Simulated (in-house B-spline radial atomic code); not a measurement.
# Ionising U VII (U6+) with different functionals

Computed with an all-electron radial atomic-structure program (B-spline basis): scalar-relativistic (spin-free X2C) Hamiltonian, Fermi nucleus of rms radius 5.8571 fm, spin-polarised at highest spin, spherical fractional occupations for the functionals, and exact exchange of hybrids averaged over the configuration. The ionisation energy is the difference of two self-consistent energies, [Xe] 4f14 5d10 6s2 6p6 → [Xe] 4f14 5d10 6s2 6p5, without Breit or QED terms; ε is the level of the shell that loses the electron (its least bound occupied spin orbital). There is no spin-orbit coupling in this Hamiltonian.

```json
{"method": "PBE0", "rung": "global hybrid", "ΔSCF (eV)": "92.90", "-ε(6p) (eV)": "88.14"}
{"method": "B3LYP", "rung": "global hybrid", "ΔSCF (eV)": "92.85", "-ε(6p) (eV)": "87.71"}
{"method": "TPSSh", "rung": "global hybrid", "ΔSCF (eV)": "92.86", "-ε(6p) (eV)": "87.10"}
{"method": "BHandHLYP", "rung": "global hybrid", "ΔSCF (eV)": "92.82", "-ε(6p) (eV)": "89.78"}
{"method": "r2SCAN0", "rung": "global hybrid", "ΔSCF (eV)": "93.16", "-ε(6p) (eV)": "88.49"}
{"method": "B97-1", "rung": "global hybrid", "ΔSCF (eV)": "92.81", "-ε(6p) (eV)": "87.78"}
{"method": "HSE06", "rung": "range-separated hybrid", "ΔSCF (eV)": "92.81", "-ε(6p) (eV)": "87.64"}
{"method": "wB97X", "rung": "range-separated hybrid", "ΔSCF (eV)": "92.55", "-ε(6p) (eV)": "90.48"}
{"method": "CAM-B3LYP", "rung": "range-separated hybrid", "ΔSCF (eV)": "92.83", "-ε(6p) (eV)": "89.55"}
{"method": "LC-wPBE", "rung": "range-separated hybrid", "ΔSCF (eV)": "92.79", "-ε(6p) (eV)": "91.07"}
```

Task: Among the functionals, which spreads more, the ΔSCF values or the orbital energies?

Result: The orbital energies: ΔSCF values span about 0.61 eV and the orbital energies 3.97 eV; here energy differences depend much less on the functional than eigenvalues do.

Task: How do they compare with the NIST value?

Result: NIST lists 89 eV ± 2 (tabulated theory, ground level to ground level). Errors run from +3.55 to +4.16 eV. The correlated functionals all miss on the same side by more than they spread, so the cause is common to them (spin-orbit coupling, Breit-QED terms, multiplet and fine-structure energies, or a listed next ion that isn't the cheapest removal here) and closeness doesn't rank the functionals.

Timing: 10 timed runs behind this took 0.98 to 5.8 s of wall time each (median 1.4 s), on one thread (processor not recorded).
